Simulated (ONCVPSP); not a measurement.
**Before and after: ONCV potential for protactinium**

* Element: protactinium (Pa)
* Generator: ONCVPSP 4.0.1
* Type: optimised norm-conserving Vanderbilt (ONCV)
* Functional: PBEsol
* Relativity: scalar-relativistic
* Frozen core: [Xe] 4f14 5d10
* Valence charge: 13
* Reference configuration: 5f2 6s2 6p6 6d1 7s1.5 (charge +0.5)
* Partial waves: 6s+7s: rc 2.50 bohr, ncon 4, nbas 8, qcut 4.5 1/bohr, 3 projectors, debl 1.8 Ha; 6p: rc 2.20 bohr, ncon 4, nbas 7, qcut 3.4 1/bohr, 1 projector; 6d: rc 4.00 bohr, ncon 4, nbas 9, qcut 3.3 1/bohr, 2 projectors, debl 3.1 Ha; 5f: rc 1.95 bohr, ncon 4, nbas 8, qcut 8.6 1/bohr, 2 projectors, debl 3.6 Ha
* Local potential: polynomial inside 1.55 bohr (lpopt 5, dvloc0 2 Ha)
* Core correction: Teter function, fcfact 2.75, rcfact 1.05

Change: core correction none.

Cutoffs: the cutoffs (Ha) at which the residual kinetic energy of the hardest occupied pseudo-wave falls to 1 and 0.1 mHa per electron; they do not see the model core or the augmentation charge, which bear on the density cutoff. Errors are all-electron minus pseudo energies relative to the spin-unpolarised reference configuration.

Problem. Predict the effect on cutoff, ghosts and configuration errors.

Solution. The potential gets neither clearly harder nor softer (29 Ha and 33 Ha → 29 Ha and 33 Ha); the errors of the 4 common tests hardly move; neither file shows a bound ghost.

```csv
quantity,base,changed
"cutoff, loose",29 Ha,29 Ha
"cutoff, tight",33 Ha,33 Ha
bound ghosts,none,none
GHOST(+) flags under 300 eV,"s at 92.9 eV, d at 196.9 eV","s at 92.9 eV, d at 196.9 eV"
"error for 5f2 6s2 6p6 6d1 7s2, meV [ΔE -2.69 eV]",+1.3,+1.3
"error for 5f2 6s2 6p6 6d1 7s1, meV [ΔE 3.94 eV]",-2.6,-2.5
"error for 5f2 6s2 6p6 6d1 7s0, meV [ΔE 15.75 eV]",-15,-14
"error for 5f2 6s2 6p6 6d2 7s1, meV [ΔE -0.82 eV]",-3.2,-2.8
s: phases at 2.53 bohr within 0.05 rad from the reference energy up to (Ha; the scan ends near 5),3.4,3.4
p: phases at 2.23 bohr within 0.05 rad from the reference energy up to (Ha; the scan ends near 5),0.0,0.0
d: phases at 4.06 bohr within 0.05 rad from the reference energy up to (Ha; the scan ends near 5),0.3,0.3
f: phases at 1.98 bohr within 0.05 rad from the reference energy up to (Ha; the scan ends near 5),to the end of the scan,to the end of the scan
```

Timing: of two timed runs behind this, the shorter took 6.7 s of wall time and the longer 6.9 s, on one thread (processor not recorded).
